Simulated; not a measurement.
Results of a calculation; reference values are marked as such.
Th48+, configuration [Kr] 4d6. Code: a radial shooting solver on a logarithmic mesh with Libxc functionals. Model: scalar-relativistic Kohn-Sham, r2SCAN, spin-polarised, spherical densities, finite nucleus; open shells are filled with parallel spins first (spin-orbit coupling, left out, can overturn this in heavy ions); meta-GGA in the generalised Kohn-Sham scheme; Fermi nuclear charge, rms radius 5.7848 fm.

Radial electron density D(r) = 4 pi r^2 rho(r):

r (bohr),D(r) (e/bohr),spin D(r)
0.0008982,17.02,-0.000170
0.001142,23.42,-0.000233
0.00144,31.50,-0.000309
0.001831,42.15,-0.000408
0.002327,55.29,-0.000524
0.002958,70.74,-0.000652
0.003761,87.73,-0.000775
0.004781,104.6,-0.000855
0.006078,118.9,-0.000803
0.007726,127.6,-0.000370
0.009744,128.8,0.00115
0.01239,123.0,0.00635
0.01575,115.5,0.0231
0.02002,115.5,0.0744
0.02545,130.6,0.220
0.03235,156.6,0.595
0.04113,174.6,1.43
0.05228,166.7,2.98
0.06593,143.3,5.04
0.08382,136.9,6.66
0.1066,156.1,5.73
0.1355,152.8,1.91
0.1722,103.2,0.0915
0.2189,64.84,6.14
0.2783,66.16,15.2
0.3538,55.33,14.8
0.4461,24.00,6.98
0.5672,4.383,1.42
0.721,0.2942,0.108
0.9166,0.005892,0.00247

D(r) has 4 maxima, at r = 0.00899, 0.0435, 0.119, 0.292 bohr, and minima at 0.0179, 0.0780, 0.237 bohr, inside which lie 1.85, 10.92, 29.24 electrons.

The run behind this needed 0.18 s of wall time on one thread (processor not recorded).
